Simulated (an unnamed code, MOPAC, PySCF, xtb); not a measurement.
Dimer: PH3 (SMILES P) (first 4 atoms) with HI (SMILES I); geometry from B3LYP-D3(BJ)/def2-TZVP, rigid monomers moved along the line of their centres of mass till P1···H6 is 4.65 Å.
(charge 0, multiplicity 1):
```tsv
atom	x (Å)	y (Å)	z (Å)
P	-0.4959	-0.5533	0.4139
H	-1.8481	-0.6696	0.0101
H	-0.1615	0.3996	-0.5789
H	-0.0545	-1.6663	-0.3421
I	1.0644	0.2301	6.4419
H	0.6636	0.0258	4.8745
```

| level | interaction energy (kcal/mol) | cost |
|---|---|---|
| GFN-FF | -0.16 | - |
| PM3 | -0.31 | - |
| GFN2-xTB | -0.72 | - |
| HF/STO-3G (no counterpoise) | -0.23 | - |
| HF/3-21G (no counterpoise) | -0.46 | - |
| HF/def2-QZVPPD | -0.35 | - |
| B3LYP/3-21G (no counterpoise) | -0.49 | - |
| B3LYP/LANL2DZ (no counterpoise) | -0.51 | - |
| B3LYP-D4/def2-TZVPPD | -0.32 | ×2 |
| PBE0-D3(BJ)/def2-TZVPPD | -0.50 | ×3 |
| PBE0-D4/def2-TZVPPD | -0.45 | ×3 |
| wB97M-V/def2-TZVPPD | -0.42 | ×6 |
| MP2/def2-SVPD | -0.50 | - |
| MP2/def2-TZVPPD | -0.47 | - |
| MP2/def2-QZVPPD | -0.48 | ×2 |
| MP2/CBS(def2-TZVPPD, def2-QZVPPD) | -0.49 | - |
| SCS-MP2/def2-TZVPPD | -0.42 | - |
| CCSD/def2-SVPD | -0.43 | - |
| CCSD(T)/def2-SVPD | -0.45 | ×2 |
| MP2/CBS(def2-TZVPPD, def2-QZVPPD) + ΔCCSD(T)/def2-TZVPPD | -0.44 | ×20 |

The rows run from -0.72 (GFN2-xTB) to -0.16 kcal/mol (GFN-FF). From def2-SVPD to def2-QZVPPD MP2 changes by 0.02.

Counterpoise-corrected where a basis set is named; no monomer relaxation. Rows marked so take none.

Frozen-core correlation. Filled d and f shells under p-block atoms count as core. CBS: X⁻³ extrapolation of the correlation energy, Hartree–Fock from the larger set. Rows in 3-21G, LANL2DZ, STO-3G carry no dispersion term and start afresh at each structure; the Pople sets are all-electron and without relativity. LANL2DZ brings its own core potentials from Na on. The state reached by PM3 isn't checked.

Run with the unnamed code with Gaussian orbitals; MOPAC for PM3 (differences of heats of formation); PySCF for 3-21G rows, LANL2DZ rows, STO-3G rows, the dispersion terms; xtb for the GFN methods. Each number belongs to the level named beside it. In def2 rows elements past Kr take small-core potentials, without spin–orbit coupling.

Costs are rough ratios of core time to PBE/def2-TZVPPD (about 3 s over the structures, on one shared machine); a dash marks a level with no comparable run of its own.
